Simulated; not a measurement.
All-electron atom: Zn4+ in [Ar] 3d8. Calculated with a radial shooting solver on a logarithmic mesh with Libxc functionals: scalar-relativistic Kohn-Sham, SCAN, spin-unpolarised, spherical densities, finite nucleus; meta-GGA in the generalised Kohn-Sham scheme; Fermi nuclear charge, rms radius 3.9283 fm.

Local quantities along the radius. ELF = 1/(1 + alpha^2) is the electron localisation function; alpha = (tau - tau_W)/tau_unif compares the Pauli kinetic energy density with that of the uniform gas; r v_xc is r times the local exchange-correlation potential (hartree bohr, multiplicative part alone). tau is taken from the large components.

r (bohr)    ELF    alpha    r v_xc
0.00323   1.000  0.01862   -0.1288
0.004207  1.000  0.01981   -0.1548
0.005477  1.000  0.02173   -0.1873
0.007132  0.999  0.02471   -0.2272
0.009287  0.999  0.02940   -0.2751
0.01209   0.999  0.03704   -0.3311
0.01575   0.997  0.05018   -0.3944
0.0205    0.994  0.07452   -0.4632
0.0267    0.985   0.1240   -0.5364
0.03477   0.948   0.2347   -0.6223
0.04527   0.801   0.4980   -0.7741
0.05895   0.473    1.055   -0.5438
0.07676   0.289    1.569   -0.6439
0.09995   0.398    1.229   -0.5362
0.1301    0.678   0.6888   -0.9993
0.1695    0.806   0.4906    -1.057
0.2207    0.719   0.6251    -1.148
0.2873    0.322    1.450   -0.8913
0.3741    0.238    1.789   -0.9256
0.4833    0.584   0.8445    -1.454
0.6293    0.771   0.5443    -1.353
0.8195    0.735   0.6006    -1.341
1.067     0.511   0.9788   -0.9378
1.389     0.188    2.081   -0.5234
1.809     0.033    5.385   -0.4291
2.356     0.003    17.24   -0.2553
3.068     0.000    82.53   -0.1081
3.994     0.000    740.0  -0.02687

On this mesh the ELF has minima near r = 0.077, 0.33 bohr, which separate the shells, and maxima near 0.17 (0.81), 0.72 (0.77).

Run time: the calculation behind this took 0.08 s on one thread (processor not recorded).
